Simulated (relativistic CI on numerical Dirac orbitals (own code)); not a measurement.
**Level scheme of Pu XLI**

Method of calculation: Dirac-Coulomb-Breit CI, KLI orbitals optimised for each configuration, a model potential for QED, unscaled Slater integrals (own radial code, finite nucleus).

Configuration list (outside the closed core [Ar] 3d10 4p6 4d10): 4s2.4f8, 4s2.4f7.5s, 4s2.4f6.5s2, 4s.4f9, 4f10, 4f9.5s. Levels of other configurations are missing.

The lowest level is 4s2.4f8 5G_6, with 34 % of that term; Hund's rules for 4s2.4f8 give 7F with J = 6, of which the calculation keeps J, while another term leads.

```tsv
No.	Configuration	Term	J	E (eV)	%	Next component (%)	jj configuration (%)
1	4s2.4f8	5G	6	0.0000	34	30 7F	4f7/2^2 (77)
2	4s2.4f8	5D	4	1.8987	27	23 3F	4f7/2^2 (84)
3	4s2.4f8	3P	2	6.5081	25	22 5D	4f7/2^2 (75)
4	4s2.4f8	7F	5	9.6688	52	25 5G	4f5/2^5 4f7/2^3 (79)
5	4s2.4f8	5D	0	11.3896	32	31 3P	4f7/2^2 (47)
6	4s2.4f8	7F	3	11.4545	37	25 5D	4f5/2^5 4f7/2^3 (82)
7	4s2.4f8	7F	6	11.5685	32	19 3K	4f5/2^5 4f7/2^3 (69)
8	4s2.4f8	7F	1	14.0150	40	36 5D	4f5/2^5 4f7/2^3 (75)
9	4s2.4f8	3H	4	15.0192	22	20 5D	4f5/2^5 4f7/2^3 (77)
10	4s2.4f8	3M	10	15.5770	38	38 5L	4f5/2^5 4f7/2^3 (93)
11	4s2.4f8	3I	7	16.3144	26	22 3K	4f5/2^5 4f7/2^3 (96)
12	4s2.4f8	3K	8	18.0229	32	20 5I	4f5/2^5 4f7/2^3 (92)
13	4s2.4f8	5H	5	18.2558	19	16 3G	4f5/2^5 4f7/2^3 (89)
14	4s2.4f8	5K	9	18.8832	26	25 5L	4f5/2^5 4f7/2^3 (88)
15	4s2.4f8	5G	3	19.4563	19	19 3G	4f5/2^5 4f7/2^3 (85)
16	4s2.4f8	3H	6	19.9335	26	17 3I	4f5/2^5 4f7/2^3 (89)
17	4s2.4f8	3H	5	20.1652	22	22 5G	4f5/2^5 4f7/2^3 (95)
18	4s2.4f8	3F	2	20.8565	37	30 5G	4f5/2^5 4f7/2^3 (72)
19	4s2.4f8	3I	7	21.5134	29	21 3K	4f5/2^5 4f7/2^3 (91)
20	4s2.4f8	7F	4	21.6398	45	18 5D	4f5/2^4 4f7/2^4 (69)
21	4s2.4f8	7F	2	22.4356	31	12 5P	4f5/2^4 4f7/2^4 (49)
22	4s2.4f8	5D	3	23.8148	31	16 5P	4f5/2^5 4f7/2^3 (82)
23	4s2.4f8	3H	6	23.9910	19	16 5H	4f5/2^5 4f7/2^3 (57)
24	4s2.4f8	5F	4	24.0769	24	21 5D	4f5/2^5 4f7/2^3 (56)
25	4s2.4f8	5P	2	24.4787	18	15 3P	4f5/2^5 4f7/2^3 (73)
26	4s2.4f8	3H	4	24.8329	34	18 1G	4f5/2^5 4f7/2^3 (84)
27	4s2.4f8	3K	8	25.1570	33	25 5K	4f5/2^5 4f7/2^3 (82)
28	4s2.4f8	3H	5	25.2971	25	19 7F	4f5/2^4 4f7/2^4 (47)
29	4s2.4f8	7F	0	25.8606	47	24 3P	4f5/2^4 4f7/2^4 (68)
30	4s2.4f8	3H	6	25.9061	23	21 5G	4f5/2^4 4f7/2^4 (57)
```

Energies count from the lowest computed level. Filled j subshells are mostly left out of the jj labels.

The mean weight of the leading LS term, summed over parents, in these 30 levels is 30 %, and that of the leading jj configuration (from the same eigenvectors) 76 %, so the LS labels are nominal.

At this charge energies of transitions that change n are usually good to better than 1 %, and those within a shell (Δn = 0) to a few per cent. Terms inside the open d or f shell come out too wide with unscaled integrals, by 10 to 20 % near the neutral atom and by less at high charge.

LS names give the leading component of a level, which can be under half, so a name can repeat, a term be missing and a line seem to break the LS rules.

Run time: the calculation behind this took 0.99 s (wall time) on one thread (processor not recorded).
